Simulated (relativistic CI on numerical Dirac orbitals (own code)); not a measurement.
The 5f ions of charge 2+

These numbers are calculated, not measured: Dirac-Coulomb-Breit CI, separate exchange-only KLI orbitals for each configuration, model QED (radiative potential, 1s self-energy scaled to tabulated hydrogen-like ionisation energies), unscaled Slater integrals (own radial code, finite nucleus).

Each species is treated in one configuration, given outside its closed core, with all valence electrons in the open shell. Radial values are for the open shell of highest l, unscaled and averaged over j; ζ includes the Breit term. Labels give the leading LS character, summed over repeated terms.

| Ion | Configuration | Its lowest level | LS weight (%) | ζ (cm⁻¹) | ⟨r⟩ (bohr) | ⟨r²⟩ (bohr²) | g_J | g√(J(J+1)) |
| --- | --- | --- | --- | --- | --- | --- | --- | --- |
| Ac²⁺ | 5f | 2F°_5/2 | 100 | 572 | 2.047 | 5.372 | 0.856 | 2.53 |
| Th²⁺ | 5f2 | 3H_4 | 94 | 866.3 | 1.822 | 4.207 | 0.812 | 3.63 |
| Pa²⁺ | 5f3 | 4I°_9/2 | 92 | 1150 | 1.67 | 3.512 | 0.742 | 3.69 |
| U²⁺ | 5f4 | 5I_4 | 92 | 1436 | 1.558 | 3.038 | 0.617 | 2.76 |
| Np²⁺ | 5f5 | 6H°_5/2 | 85 | 1728 | 1.468 | 2.689 | 0.335 | 0.99 |
| Pu²⁺ | 5f6 | 7F_0 | 69 | 2031 | 1.394 | 2.418 |  | 0.00 |
| Am²⁺ | 5f7 | ? | ? | ? | ? | ? | ? | ? |
| Cm²⁺ | 5f8 | 7F_6 | 83 | 2676 | 1.277 | 2.019 | 1.469 | 9.52 |
| Bk²⁺ | 5f9 | 6H°_15/2 | 79 | 3020 | 1.229 | 1.867 | 1.300 | 10.38 |
| Cf²⁺ | 5f10 | 5I_8 | 81 | 3382 | 1.186 | 1.736 | 1.224 | 10.39 |
| Es²⁺ | 5f11 | 4I°_15/2 | 92 | 3760 | 1.147 | 1.623 | 1.189 | 9.49 |
| Fm²⁺ | 5f12 | 3H_6 | 98 | 4157 | 1.112 | 1.523 | 1.162 | 7.53 |
| Md²⁺ | 5f13 | 2F°_7/2 | 100 | 4573 | 1.08 | 1.435 | 1.142 | 4.53 |

(1) Fill in the row of Am²⁺.

NIST ASD lists another ground level for Ac²⁺ (2S1/2), Th²⁺ (3H°4), Pa²⁺ (4I11/2).

At low charge ζ of a weakly bound d or f electron comes out too small.

Answers

(1) Its lowest level 8S°_7/2; LS weight (%) 89; ζ (cm⁻¹) 2346; ⟨r⟩ (bohr) 1.331; ⟨r²⟩ (bohr²) 2.199; g_J 1.967; g√(J(J+1)) 7.81.

Run times: 13 timed runs behind this needed 0.2 to 0.3 s of wall time each (median 0.24 s), on one thread (processor not recorded).
